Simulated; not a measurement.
All-electron atom: Bh4+ in [Hg] 5f14 6p5.5 6d3.5 (fractional occupations, a model configuration).

All-electron calculation, scalar-relativistic Kohn-Sham, Wu-Cohen GGA, spin-polarised, spherical densities, finite nucleus; open shells are filled with parallel spins first (spin-orbit coupling, left out, can overturn this in heavy ions); Fermi nuclear charge, rms radius 5.97 fm (estimated from 0.836 A^(1/3) + 0.57 fm). Program: a radial shooting solver on a logarithmic mesh with Libxc functionals.

Energy parts (eV):
| part | energy |
|---|---|
| total | -1128547.87 |
| kinetic | 1439228.91 |
| electron-nucleus | -2954587.82 |
| Hartree | 403722.12 |
| exchange-correlation | -16911.09 |

Orbitals (lengths in bohr, moments of r in powers of bohr):
[
 {"orbital": "1s up", "occ.": "1", "eigenvalue (eV)": "-169895.1", "<r>": "0.01069"},
 {"orbital": "1s down", "occ.": "1", "eigenvalue (eV)": "-169895.0", "<r>": "0.01069"},
 {"orbital": "2s up", "occ.": "1", "eigenvalue (eV)": "-33857.39", "<r>": "0.04483"},
 {"orbital": "2s down", "occ.": "1", "eigenvalue (eV)": "-33857.26", "<r>": "0.04483"},
 {"orbital": "2p up", "occ.": "3", "eigenvalue (eV)": "-26255.61", "<r>": "0.04411"},
 {"orbital": "2p down", "occ.": "3", "eigenvalue (eV)": "-26255.49", "<r>": "0.04411"},
 {"orbital": "3s up", "occ.": "1", "eigenvalue (eV)": "-8982.513", "<r>": "0.1165"},
 {"orbital": "3s down", "occ.": "1", "eigenvalue (eV)": "-8982.458", "<r>": "0.1165"},
 {"orbital": "3p up", "occ.": "3", "eigenvalue (eV)": "-6938.975", "<r>": "0.1247"},
 {"orbital": "3p down", "occ.": "3", "eigenvalue (eV)": "-6938.918", "<r>": "0.1247"},
 {"orbital": "3d up", "occ.": "5", "eigenvalue (eV)": "-5572.175", "<r>": "0.1146"},
 {"orbital": "3d down", "occ.": "5", "eigenvalue (eV)": "-5572.083", "<r>": "0.1146"},
 {"orbital": "4s up", "occ.": "1", "eigenvalue (eV)": "-2523.572", "<r>": "0.2490"},
 {"orbital": "4s down", "occ.": "1", "eigenvalue (eV)": "-2523.453", "<r>": "0.2490"},
 {"orbital": "4p up", "occ.": "3", "eigenvalue (eV)": "-1860.800", "<r>": "0.2758"},
 {"orbital": "4p down", "occ.": "3", "eigenvalue (eV)": "-1860.688", "<r>": "0.2757"},
 {"orbital": "4d up", "occ.": "5", "eigenvalue (eV)": "-1340.092", "<r>": "0.2847"},
 {"orbital": "4d down", "occ.": "5", "eigenvalue (eV)": "-1339.963", "<r>": "0.2847"},
 {"orbital": "4f up", "occ.": "7", "eigenvalue (eV)": "-838.0938", "<r>": "0.2720"},
 {"orbital": "4f down", "occ.": "7", "eigenvalue (eV)": "-837.9723", "<r>": "0.2720"},
 {"orbital": "5s up", "occ.": "1", "eigenvalue (eV)": "-651.4997", "<r>": "0.4965"},
 {"orbital": "5s down", "occ.": "1", "eigenvalue (eV)": "-651.2243", "<r>": "0.4965"},
 {"orbital": "5p up", "occ.": "3", "eigenvalue (eV)": "-434.0829", "<r>": "0.5695"},
 {"orbital": "5p down", "occ.": "3", "eigenvalue (eV)": "-433.8348", "<r>": "0.5695"},
 {"orbital": "5d up", "occ.": "5", "eigenvalue (eV)": "-249.1457", "<r>": "0.6490"},
 {"orbital": "5d down", "occ.": "5", "eigenvalue (eV)": "-248.8662", "<r>": "0.6485"},
 {"orbital": "6s up", "occ.": "1", "eigenvalue (eV)": "-141.1800", "<r>": "1.050"},
 {"orbital": "6s down", "occ.": "1", "eigenvalue (eV)": "-139.7817", "<r>": "1.044"},
 {"orbital": "6p up", "occ.": "3", "eigenvalue (eV)": "-86.9720", "<r>": "1.309"},
 {"orbital": "6p down", "occ.": "2.5", "eigenvalue (eV)": "-84.5883", "<r>": "1.297"},
 {"orbital": "5f up", "occ.": "7", "eigenvalue (eV)": "-79.7633", "<r>": "0.8278"},
 {"orbital": "5f down", "occ.": "7", "eigenvalue (eV)": "-79.0675", "<r>": "0.8209"},
 {"orbital": "6d up", "occ.": "3.5", "eigenvalue (eV)": "-44.1906", "<r>": "1.796"},
 {"orbital": "7s up", "occ.": "0", "eigenvalue (eV)": "-42.4310", "<r>": "2.328"},
 {"orbital": "6d down", "occ.": "0", "eigenvalue (eV)": "-41.0353", "<r>": "1.799"},
 {"orbital": "7s down", "occ.": "0", "eigenvalue (eV)": "-39.5278", "<r>": "2.362"},
 {"orbital": "7p up", "occ.": "0", "eigenvalue (eV)": "-29.8576", "<r>": "2.941"}
]

The highest occupied level is 6d up at -44.191 eV. The spin density at the nucleus is -141.6 e/bohr^3 (1s -3.8, 2s -5.7, 3s 3.9, 4s 4.4, 5s 1.7, 6s -142.0). Summed over all electrons, <r^2> = 47.40 bohr^2, which gives a Langevin (diamagnetic) susceptibility term of -37.5 x 10^-6 cm^3/mol. Spin moment in Bohr magnetons: 4.

Run time: the calculation behind this took 0.43 s (wall time) on one thread (processor not recorded).
